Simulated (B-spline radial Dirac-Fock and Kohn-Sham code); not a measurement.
**Successive ionisation energies of nobelium: Dirac-Fock against NIST**

Method: Dirac-Fock energy differences between relaxed states, corrected for Breit and QED terms. Computed with a B-spline atomic structure program. Each value is the difference of the configuration-average energies of two neighbouring ions in their tabulated ground configurations. Correlation and solid-state effects are left out. NIST's values refer to the lowest levels; many for high charge states are themselves semi-empirical or theoretical. Where a p, d or f shell is open in either ion the computed value averages over both j values and all terms, while the table refers to the lowest levels; that difference holds spin-orbit splitting (largest in heavy or highly charged ions), term energies where several electrons share open shells, and correlation, and it can reach 10 % or more.

| ion | configuration | computed (eV) | NIST (eV) | kind | NIST − computed (eV) |
| --- | --- | --- | --- | --- | --- |
| No¹⁴⁺ | [Xe] 4f14 5d10 5f7 6s2 6p1 | 254.3 | 285 ± 12 | theoretical | +30.75 |
| No¹⁵⁺ | [Xe] 4f14 5d10 5f7 6s2 | 288.2 | 312 ± 16 | theoretical | +23.84 |
| No¹⁶⁺ | [Xe] 4f14 5d10 5f6 6s2 | 314.9 | 341 ± 17 | theoretical | +26.14 |
| No¹⁷⁺ | [Xe] 4f14 5d10 5f5 6s2 | 342.2 | 367 ± 19 | theoretical | +24.80 |
| No¹⁸⁺ | [Xe] 4f14 5d10 5f4 6s2 | 370.2 | 394 ± 20 | theoretical | +23.84 |
| No¹⁹⁺ | [Xe] 4f14 5d10 5f3 6s2 | 398.7 | 422 ± 21 | theoretical | +23.27 |
| No²⁰⁺ | [Xe] 4f14 5d10 5f2 6s2 | 427.9 | 448 ± 22 | theoretical | +20.11 |
| No²¹⁺ | [Xe] 4f14 5d10 5f1 6s2 | 457.6 | 475 ± 24 | theoretical | +17.37 |
| No²²⁺ | [Xe] 4f14 5d10 6s2 | 495.6 | 496 ± 4 | theoretical | +0.41 |
| No²³⁺ | [Xe] 4f14 5d10 6s1 | 520.1 | 520 ± 4 | theoretical | -0.09 |
| No²⁴⁺ | [Xe] 4f14 5d10 | 709.2 | 701 ± 4 | theoretical | -8.25 |
| No²⁵⁺ | [Xe] 4f14 5d9 | 743.5 | 734 ± 4 | theoretical | -9.49 |
| No²⁶⁺ | [Xe] 4f14 5d8 | 778.1 | 768 ± 4 | theoretical | -10.14 |
| No²⁷⁺ | [Xe] 4f14 5d7 | 813.2 | 805 ± 4 | theoretical | -8.19 |
| No²⁸⁺ | [Xe] 4f14 5d6 | 848.6 | 840 ± 4 | theoretical | -8.63 |
| No²⁹⁺ | [Xe] 4f14 5d5 | 884.5 | 875 ± 4 | theoretical | -9.46 |
| No³⁰⁺ | [Xe] 4f14 5d4 | 920.7 | 934 ± 4 | theoretical | +13.31 |
| No³¹⁺ | [Xe] 4f14 5d3 | 957.3 | 969 ± 4 | theoretical | +11.70 |

Question: Where in this range is the largest relative jump, and why?

Answer: From No²³⁺ (520.1 eV) to No²⁴⁺ (709.2 eV), a factor of 1.36. The configuration goes from [Xe] 4f14 5d10 6s1 to [Xe] 4f14 5d10, so the next electron comes out of a deeper subshell.
